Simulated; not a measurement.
Values are calculated unless marked as measured or tabulated.
Cm4+, configuration [Rn] 5f6.

Code: a radial shooting solver on a logarithmic mesh with Libxc functionals. Model: Dirac Kohn-Sham, PW91, spin-unpolarised, spherical densities, finite nucleus; open shells fill j = l - 1/2 first; Fermi nuclear charge, rms radius 5.8153 fm.

Energy parts (eV):
total: -852782.09
kinetic: 1068349.41
electron-nucleus: -2219131.26
Hartree: 312130.61
exchange-correlation: -14130.85

Orbitals (lengths in bohr, moments of r in powers of bohr; r(max) is where P^2 peaks):
1s1/2: occ. 2; eigenvalue (eV) -128410.5; <r> 0.01281; r(max) 0.007512
2s1/2: occ. 2; eigenvalue (eV) -24414.61; <r> 0.05290; r(max) 0.04546
2p1/2: occ. 2; eigenvalue (eV) -23610.06; <r> 0.04254; r(max) 0.03201
2p3/2: occ. 4; eigenvalue (eV) -18870.04; <r> 0.05333; r(max) 0.04148
3s1/2: occ. 2; eigenvalue (eV) -6280.042; <r> 0.1380; r(max) 0.1286
3p1/2: occ. 2; eigenvalue (eV) -5906.095; <r> 0.1292; r(max) 0.1186
3p3/2: occ. 4; eigenvalue (eV) -4801.806; <r> 0.1486; r(max) 0.1373
3d3/2: occ. 4; eigenvalue (eV) -4206.540; <r> 0.1278; r(max) 0.1052
3d5/2: occ. 6; eigenvalue (eV) -3988.023; <r> 0.1334; r(max) 0.1101
4s1/2: occ. 2; eigenvalue (eV) -1671.998; <r> 0.2987; r(max) 0.2856
4p1/2: occ. 2; eigenvalue (eV) -1499.831; <r> 0.2961; r(max) 0.2809
4p3/2: occ. 4; eigenvalue (eV) -1205.705; <r> 0.3337; r(max) 0.3167
4d3/2: occ. 4; eigenvalue (eV) -931.2228; <r> 0.3287; r(max) 0.3037
4d5/2: occ. 6; eigenvalue (eV) -877.9219; <r> 0.3397; r(max) 0.3138
4f5/2: occ. 6; eigenvalue (eV) -516.5371; <r> 0.3250; r(max) 0.2642
4f7/2: occ. 8; eigenvalue (eV) -502.1449; <r> 0.3303; r(max) 0.2686
5s1/2: occ. 2; eigenvalue (eV) -411.9408; <r> 0.6139; r(max) 0.5865
5p1/2: occ. 2; eigenvalue (eV) -342.6174; <r> 0.6348; r(max) 0.6005
5p3/2: occ. 4; eigenvalue (eV) -269.2493; <r> 0.7141; r(max) 0.6729
5d3/2: occ. 4; eigenvalue (eV) -167.1159; <r> 0.7877; r(max) 0.7185
5d5/2: occ. 6; eigenvalue (eV) -156.1141; <r> 0.8149; r(max) 0.7416
5f5/2: occ. 6; eigenvalue (eV) -46.3780; <r> 1.141; r(max) 0.9017
5f7/2: occ. 0; eigenvalue (eV) -44.8581; <r> 1.167; r(max) 0.9186
6s1/2: occ. 2; eigenvalue (eV) -94.1097; <r> 1.327; r(max) 1.228
6p1/2: occ. 2; eigenvalue (eV) -72.9237; <r> 1.457; r(max) 1.325
6p3/2: occ. 4; eigenvalue (eV) -59.8957; <r> 1.665; r(max) 1.510
6d3/2: occ. 0; eigenvalue (eV) -34.9487; <r> 2.174; r(max) 1.899
6d5/2: occ. 0; eigenvalue (eV) -33.6994; <r> 2.250; r(max) 1.968
7s1/2: occ. 0; eigenvalue (eV) -32.4788; <r> 2.877; r(max) 2.723
7p1/2: occ. 0; eigenvalue (eV) -26.6802; <r> 3.210; r(max) 3.079
7p3/2: occ. 0; eigenvalue (eV) -23.8335; <r> 3.516; r(max) 3.397

The highest occupied level is 5f5/2 at -46.378 eV. The electron density at the nucleus is 8.671e+06 e/bohr^3. For comparison, the ionisation energy in NIST's Atomic Spectra Database is 51 eV (theoretical). In exact Kohn-Sham theory the highest level is minus the ionisation energy, but local and semilocal functionals leave it too shallow, through self-interaction and a potential that decays too fast; potentials with the right tail come closer.

Beside tabulated values, note that spin-unpolarised runs miss the spin-polarisation part of the exchange energy of open shells.

The run behind this took 0.29 s of wall time on one thread (processor not recorded).
